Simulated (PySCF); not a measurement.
Input of a run (PBE0-D3(BJ)/def2-SVP geometry optimisation, gas phase, def2 core potentials past Kr (PySCF 2.14.0)), started from GFN2-xTB:
```
{"job": {"xc": "PBE0", "basis": "def2-SVP", "d3": "d3bj", "grid": 1, "maxiter": 40, "shake": 0.03, "kind": "geom"}, "charge": 0, "multiplicity": 1}
Zr     0.068380    -0.069400    -0.571470
C     -1.227480    -0.131360     1.604730
C     -0.544980     1.088630     1.602200
C      0.992760     0.787590     1.626020
C      1.010220    -0.647840     1.596970
C     -0.292700    -1.168220     1.610370
H     -2.257600    -0.217850     1.718210
H     -0.865030     2.101990     1.732640
H      1.701250     1.504190     1.817510
H      1.935180    -1.189160     1.782830
H     -0.547780    -2.244140     1.748850
N      1.836220     0.223610    -1.472730
H      1.739010     0.472130    -2.525110
H      2.393760    -0.581780    -1.367770
N     -1.071400     1.442090    -1.514240
H     -0.647060     2.454580    -1.395800
H     -1.235790     1.393890    -2.526210
N     -0.738810    -1.634430    -1.505650
H     -0.606160    -1.740850    -2.535340
H     -1.779570    -1.829510    -1.326670
```

Output (energies in Eh, forces in Eh/bohr):
```
step   0  E = -407.85192226  max force = 0.136070
step   1  E = -407.89737971  max force = 0.029859
step   2  E = -407.90528889  max force = 0.016606
step   3  E = -407.91219457  max force = 0.014122
step   4  E = -407.91513635  max force = 0.011122
step   5  E = -407.91718343  max force = 0.007558
step   6  E = -407.91909986  max force = 0.005716
step   7  E = -407.92005482  max force = 0.004670
step   8  E = -407.92044417  max force = 0.002150
step   9  E = -407.92054395  max force = 0.000955
step  10  E = -407.92058080  max force = 0.001108
step  11  E = -407.92059609  max force = 0.000490
step  12  E = -407.92060462  max force = 0.000265
optimisation converged
```

**Question.** Summarise the run.

**Answer.** The energy falls by 180.3 kJ/mol over 13 energy and gradient evaluations, the largest force component goes from 0.1361 to 2.6e-04 Eh/bohr, and the atoms move by 0.292 Å rms after alignment. The bond that changes most is C3–C4 (both ends carbon bonded to 2 C, Zr and H), which shortens by 0.153 Å. Bonds longer at the end by more than 0.005 Å: 14 of 24; shorter: 9. Among the angles that change most is Zr1–N12–H14, from 109.4° to 129.6°. Among the dihedrals that turn most is C2–Zr1–N12–H14, from 79° to 37°. The energy never rose by more than 1e-6 Eh on the way. The first step brought 66 % of the lowering.

**Question.** What are the final bond lengths?

**Answer.** Zr1–C2 2.558 Å, Zr1–C3 2.552 Å, Zr1–C4 2.558 Å, Zr1–C5 2.551 Å, Zr1–C6 2.562 Å, Zr1–N12 2.049 Å, Zr1–N15 2.048 Å, Zr1–N18 2.049 Å, C2–C3 1.419 Å, C2–C6 1.413 Å, C2–H7 1.090 Å, C3–C4 1.414 Å, C3–H8 1.089 Å, C4–C5 1.417 Å, C4–H9 1.089 Å, C5–C6 1.417 Å, C5–H10 1.090 Å, C6–H11 1.089 Å, N12–H13 1.018 Å, N12–H14 1.017 Å, N15–H16 1.016 Å, N15–H17 1.018 Å, N18–H19 1.018 Å, N18–H20 1.016 Å. Numbering counts from 1 in the input's order; the species is ZrCp(NH2)3 (`[NH2][Zr+]1234([NH2])([NH2])<-[cH]5[cH]->1[cH]->2[cH-]->3[cH]->45`).

The run used 198 basis functions and 97 SCF cycles in all. The run took 5.9 min wall on one thread, Arm Neoverse V1 (aarch64) (shared host), and the process peaked at 0.95 GiB of memory.

Whether it is a minimum is left open (no frequencies).
